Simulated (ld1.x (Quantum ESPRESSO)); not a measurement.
Building the TM potential for Pa (Z = 91) (LDA (PZ), scalar-relativistic).

```json
{
 "Element": "Pa (Z = 91)",
 "Generator": "ld1.x (Quantum ESPRESSO) 7.5",
 "Type": "norm-conserving Troullier–Martins (Kleinman–Bylander form)",
 "Functional": "LDA (PZ)",
 "Relativity": "scalar-relativistic",
 "Frozen core": "[Rn]",
 "Valence charge": "5",
 "Reference configuration": "5f2 6d1 7s1.5 7p0 (charge +0.5)",
 "Partial waves": "7s (bound): rc 3.40 bohr; 7p (bound, empty): rc 4.20 bohr; 5f (bound): rc 1.15 bohr; 6d (bound): rc 3.25 bohr",
 "Local potential": "the d channel",
 "Core correction": "a·sin(br)/r model core inside 1.15 bohr"
}
```

Poles of the logarithmic derivatives, all-electron (AE) and pseudo (PS). s: poles at -0.1, 2.9 (AE) and -0.9, -0.0, 2.4 (PS) Ry. p: poles at -1.9, 0.7, 3.9 (AE) and -0.1, 0.8, 3.5 (PS) Ry. d: poles at -0.2, 2.0 (AE) and -0.2, 1.9 (PS) Ry. f: poles at -0.4, 1.3, 4.0 (AE) and -0.4, 1.4, 4.4 (PS) Ry. Test radius 4.57 bohr.

* Cutoffs needed: 120 Ry and 160 Ry (the cutoffs (Ry, on a coarse ladder) from which the occupation-weighted sum of valence levels, in a spherical-Bessel basis at the reference potential, stays within 10 and 1 mRy of its value at 400 Ry)
* Ghost test: ghost states, extra bound levels that the all-electron valence spectrum of the same l lacks: s at -12.4 eV, p at -0.81 eV; a true bound ghost makes a file unfit for plane-wave use (spherical-Bessel basis up to 400 Ry, 20 bohr box)
* Largest excitation error: -274 meV (all-electron minus pseudo) for 5f2 6d0 7s0 7p0, out of 7 test configurations

Cost: the calculation behind this took 3.5 s on one thread (processor not recorded).
